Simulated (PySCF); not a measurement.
## How the method moves the HOMO and LUMO of `C=N[SiH2]C#CC`

Compound: C4H7NSi.
Geometry (PBE0-D3(BJ)/def2-SVP, Å), atoms numbered from 1 in this order:
```
atom  x, y, z in Å
C1    -2.3982   -0.5242   -0.8118
N2    -2.5641    0.3717    0.0611
Si3   -1.2850    1.1109    1.0087
C4     0.3707    0.4387    0.6023
C5     1.4503   -0.0465    0.3050
C6     2.7414   -0.6130   -0.0365
H7    -1.4109   -0.9555   -1.0860
H8    -3.2655   -0.9338   -1.3633
H9    -1.3181    2.5751    0.7386
H10   -1.5923    0.8612    2.4444
H11    3.2465   -1.0085    0.8586
H12    3.3979    0.1459   -0.4901
H13    2.6320   -1.4396   -0.7556
```

Basis pcSseg-1 throughout (PySCF), one geometry. Geometry: PBE0-D3(BJ)/def2-SVP, one conformer, isolated molecule.

Question: How do the orbital energies, the gap and the dipole change with the method?

Answer: 
```
method           kind  HOMO (eV)  LUMO (eV)  gap (eV)  μ (D)  SCF cycles
  BLYP            GGA      -5.55      -1.73      3.82   2.97          16
  OPBE            GGA      -5.67      -1.81      3.86   3.02          16
   PBE            GGA      -5.67      -1.89      3.79   3.03          16
 B97-D            GGA      -5.69      -1.78      3.91   3.02          16
   LDA            LDA      -5.76      -2.11      3.65   3.13          15
  BP86            GGA      -5.79      -1.98      3.81   3.06          15
   KT2            GGA      -5.82      -1.81      4.01   3.00          16
   KT3            GGA      -5.84      -1.80      4.04   2.92          16
 B3LYP  global hybrid      -6.84      -0.99      5.85   3.10          14
    HF   Hartree–Fock     -10.40       3.42     13.82   3.50          11
```

The HOMO spans 4.84 eV, from BLYP down to HF, and the gap runs from 3.65 eV (LDA) to 13.82 eV (HF). Over the methods BLYP (0 %), OPBE (0 %), PBE (0 %), B97-D (0 %), LDA (0 %), BP86 (0 %), KT2 (0 %), KT3 (0 %), B3LYP (20 %), HF (100 %), a straight line through the gap against the share of exact exchange rises by 1.00 eV for each 10 % (correlation coefficient 0.999). The dipole ranges from 2.92 D (KT3) to 3.50 D (HF). This basis has no diffuse functions.

Timing: 10 timed runs behind this (inputs of 13 atoms) took 5.8 to 16 s of wall time each (median 16 s), on one thread of Arm Neoverse V2. Among them: HF/pcSseg-1 NMR shielding, 5.8 s; LDA/pcSseg-1 NMR shielding, 13 s; KT3/pcSseg-1 NMR shielding, 16 s; PBE/pcSseg-1 NMR shielding, 16 s; BLYP/pcSseg-1 NMR shielding, 16 s; KT2/pcSseg-1 NMR shielding, 16 s. This isn't a like-for-like benchmark. The hosts were shared, so the times are rough.
